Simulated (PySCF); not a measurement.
Geometry:
```
atom   x (Å)   y (Å)   z (Å)
 Zn1   0.980   0.044   1.114
  H2   2.015   0.108   2.255
  O3   0.878  -0.493  -0.751
  C4   1.874  -0.933  -1.622
 Zn5  -0.993  -0.099  -1.089
  H6  -2.020  -0.170  -2.237
  O7  -0.900   0.404   0.785
  C8  -1.872   0.954   1.620
  H9   1.461  -1.601  -2.399
 H10   2.656  -1.500  -1.085
 H11   2.373  -0.093  -2.142
 H12  -2.879   0.571   1.371
 H13  -1.680   0.704   2.679
 H14  -1.912   2.058   1.543
```

Geometry: PBE0-D3(BJ)/def2-SVP; GIAO shifts from PySCF, gas phase, non-relativistic, averaged over equivalent atoms.

At B3LYP/pcSseg-1 (pcSseg-2 on Zn) (254 basis functions, 110 s wall time on 1 thread of an Intel Xeon, shared host):
```
                 atoms  δ (ppm)
                 H2/H6     4.03
H9/H10/H11/H12/H13/H14     3.84
                 O3/O7     22.5
                 C4/C8     58.0
```

δ = σ(ref) − σ, references computed at the same level: 1H (31.38 ppm) and 13C (179.24 ppm) against TMS; 17O (334.04 ppm) vs H2O.

Estimate the result of repeating the calculation with PBE/pcSseg-1 (pcSseg-2 on Zn).

Results:


```tsv
atoms	δ at PBE/pcSseg-1 (pcSseg-2 on Zn)	change
H2/H6	4.19	+0.16
H9/H10/H11/H12/H13/H14	3.97	+0.13
O3/O7	36.5	+14.0
C4/C8	59.4	+1.4
```

Chemical shifts δ = σref − σ; 1H (31.20 ppm) and 13C (180.03 ppm) vs TMS; H2O for 17O (334.63 ppm), all at this level.

The largest change is at O3/O7 (oxygen bonded to C, 2 Zn). Cost: 254 basis functions, 2.3 min wall time on 1 thread of an Intel Xeon, shared host.

Experimental scales use liquid or dissolved standards, which lie at an offset from isolated H2O (liquid H2O: subtract about 36 ppm).
